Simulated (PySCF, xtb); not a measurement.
B(F)(Me)2(OH2) (C2H8BFO), SMILES FB(C)C.O (of its parts, which are bonded in the computed structure), neutral, multiplicity 1.

GFN2-xTB run with xtb at its own geometry gives an orbital gap of 8.00 eV and a dipole moment of 3.77 D.

The structure is a stationary point at B3LYP-D3(BJ)/def2-SVP. The structure was generated by enumeration; whether it is a known compound was not checked.

Question: What does PySCF with r2SCAN/def2-TZVP give? (Estimate from the structure and the level; the computed values follow.)

Answer: gap 6.69 eV (levels -6.80 and -0.11 eV), dipole 2.94 D.
